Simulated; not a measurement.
Input (PBE/def2-TZVPD) for the cadmium atom held in its excited 5s¹5p¹ triplet state (the ground state is the 5s² singlet):

Input:
```yaml
crystal:
  periodic: [false, false, false]
  atoms:
    - {symbol: Cd, position_ang: [0.00000000, 0.00000000, 0.00000000]}
basis:
  gaussian:
    orbitals: def2-TZVPD
hamiltonian:
  xc: {name: PBE}
magnetization: {spin_polarized: true, initial_magnetization: 2}
scf: {lower_state_search: full}
```

Output:

```
Functional definition: PBE
integrals: 0.01 GiB planned
369 factors; their error is unknown
mean field: 0.10 GiB planned
mean field evaluation 1: about -4561.4279 eV, gradient 9.2e0 eV
mean field evaluation 2: about -4561.2737 eV, gradient 1.3e1 eV
mean field evaluation 4: about -4561.6773 eV, gradient 3.9e-2 eV
mean field evaluation 8: about -4561.6763 eV, gradient 2.8e-4 eV
mean field evaluation 16: about -4561.6763 eV, gradient 8.1e-2 eV
mean field evaluation 32: about -4561.6763 eV, gradient 3.9e-6 eV
mean field evaluation 64: about -4560.8899 eV, gradient 1.7e1 eV
mean field -4561.67634093 eV, -167.6385135140 hartree, gradient 1.8e-5 eV, S^2 2.001471; 6 other end points of the search recorded, 0 dependent functions left out
reference -4561.67636861 eV, -167.6385145310 hartree; 11, 9 occupied and 29, 31 virtual orbitals, 369 factors
Total energy: -4561.67636861 eV, -167.6385145310 hartree
```
